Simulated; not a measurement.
Species: neutral oganesson. Configuration: [Rn] 5f14 6d10 7s2 7p6 (a chosen configuration; the ground configuration is not known). Method: scalar-relativistic Kohn-Sham, PBEsol, spin-polarised, spherical densities, finite nucleus; Fermi nuclear charge, rms radius 6.14 fm (estimated from 0.836 A^(1/3) + 0.57 fm); computed with a radial shooting solver on a logarithmic mesh with Libxc functionals.

X-ray form factor f0, the Fourier transform of the density (f0(0) = 118):

sin(theta)/lambda (1/angstrom)  f0 (electrons)
0.05                                   116.281
0.1                                    111.874
0.15                                   106.256
0.2                                    100.511
0.25                                    95.074
0.3                                     90.016
0.4                                     80.916
0.5                                     73.038
0.6                                     66.292
0.8                                     55.599
1                                       47.598
1.25                                    40.174
1.5                                     34.741
2                                       26.960

The calculation behind this took 0.42 s of wall time on one thread (processor not recorded).
